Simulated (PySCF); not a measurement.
C4H4F2O2, SMILES C=C1OC(C(F)F)O1.

Geometry: B3LYP-D3(BJ)/def2-SVP. This is a generated structure with no PubChem entry under its InChIKey; it may be hypothetical. Other conformers were not sampled.

Two levels are set side by side: PBE/def2-TZVP (PySCF) and ωB97X/def2-TZVP (PySCF). Same geometry, gas phase. Differences are taken from unrounded values.

```
quantity                     ωB97X    PBE  PBE minus ωB97X
---------------------------  -----  -----  ---------------
orbital gap (eV)             12.16   5.02            -7.14
highest occupied level (eV)  -9.25  -5.64             3.61
lowest empty level (eV)       2.91  -0.62            -3.53
dipole moment (D)             0.61   0.38            -0.23
```

Without exact exchange PBE keeps part of each electron's self-repulsion, which lifts occupied levels and narrows the gap. Differences between two approximate levels are no errors against the true value.

Rough cost on one machine, each run with all the roots and properties that it gave: ωB97X against PBE within a factor of 2.
